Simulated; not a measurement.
Minus the highest occupied eigenvalue as an estimate of the ionisation energy, No40+ to No59+. The LB94 potential has the -1/r tail that LDA and GGA lack but no energy functional. All-electron calculation, scalar-relativistic Kohn-Sham, LB94 model potential, spin-polarised, spherical densities, finite nucleus; open shells are filled with parallel spins first (spin-orbit coupling, left out, can overturn this in heavy ions); Fermi nuclear charge, rms radius 5.9 fm (estimated from 0.836 A^(1/3) + 0.57 fm). Program: a radial shooting solver on a logarithmic mesh with Libxc functionals.

species       configuration     HOMO  -e(HOMO) (eV)  <r> (bohr)  IE, NIST (eV)    kind
No40+    [Kr] 4d10 4f14 5s2       5s         1721.4       0.500           1680  theory
No41+    [Kr] 4d10 4f14 5s1    5s up         1769.1       0.498           1730  theory
No42+        [Kr] 4d10 4f14       4f         2083.8       0.282           1920  theory
No43+        [Kr] 4d10 4f13  4f down         2161.0       0.279           2010  theory
No44+        [Kr] 4d10 4f12  4f down         2239.1       0.277           2110  theory
No45+        [Kr] 4d10 4f11  4f down         2318.3       0.275           2200  theory
No46+        [Kr] 4d10 4f10  4f down         2398.4       0.272           2290  theory
No47+         [Kr] 4d10 4f9  4f down         2479.4       0.270           2380  theory
No48+         [Kr] 4d10 4f8  4f down         2561.4       0.268           2470  theory
No49+         [Kr] 4d10 4f7    4f up         2659.3       0.265           2570  theory
No50+         [Kr] 4d10 4f6    4f up         2744.0       0.263           2680  theory
No51+         [Kr] 4d10 4f5    4f up         2829.5       0.261           2760  theory
No52+         [Kr] 4d10 4f4    4f up         2916.1       0.259           2860  theory
No53+         [Kr] 4d10 4f3    4f up         3003.6       0.257           2950  theory
No54+         [Kr] 4d10 4f2    4f up         3092.0       0.255           3050  theory
No55+         [Kr] 4d10 4f1    4f up         3181.2       0.253           3140  theory
No56+             [Kr] 4d10       4d         3665.0       0.275           3627  theory
No57+              [Kr] 4d9  4d down         3748.3       0.273           3705  theory
No58+              [Kr] 4d8  4d down         3832.2       0.272           3790  theory
No59+              [Kr] 4d7  4d down         3916.7       0.270           3878  theory

Reference values: NIST Atomic Spectra Database (exp. = measured, semi-emp. = semi-empirical, theory = theoretical value adopted there). Open shells are spherical and high-spin; term and fine-structure splittings are not resolved. Spin-orbit splitting is averaged out at the scalar-relativistic level.

Cost: 20 timed runs behind this needed 0.18 to 0.39 s of wall time each (median 0.22 s), on one thread (processor not recorded).
